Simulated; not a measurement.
Results of a calculation; reference values are marked as such.
Task: All-electron atom: Np33+ in [Kr] 4d10 4f14. Code: a radial shooting solver on a logarithmic mesh with Libxc functionals. Model: Dirac Kohn-Sham, relativistic LDA (MacDonald-Vosko exchange, VWN5 correlation), spin-unpolarised, spherical densities, finite nucleus; Fermi nuclear charge, rms radius 5.7436 fm.

Spin-orbit splittings of the eigenvalues, e(l+1/2) - e(l-1/2), with zeta = 2 splitting/(2l+1) and mean radii in bohr:

| shell | occ. | splitting (eV) | zeta (eV) | <r> j=l-1/2 | <r> j=l+1/2 |
|---|---|---|---|---|---|
| 2p | 6 | ? | ? | 0.04515 | 0.05544 |
| 3p | 6 | 924.4 | 616.3 | 0.1361 | 0.1546 |
| 3d | 10 | 188.4 | 75.35 | 0.1330 | 0.1384 |
| 4p | 6 | 249.5 | 166.3 | 0.3097 | 0.3443 |
| 4d | 10 | 47.06 | 18.82 | 0.3379 | 0.3478 |
| 4f | 14 | 12.94 | 3.698 | 0.3292 | 0.3338 |
| 5p | 0 | 83.22 | 55.48 | 0.6028 | 0.6511 |

Estimate the 2p splitting.

Result: 3979 eV (zeta = 2653 eV).

The run behind this took 0.11 s (wall time) on one thread (processor not recorded).
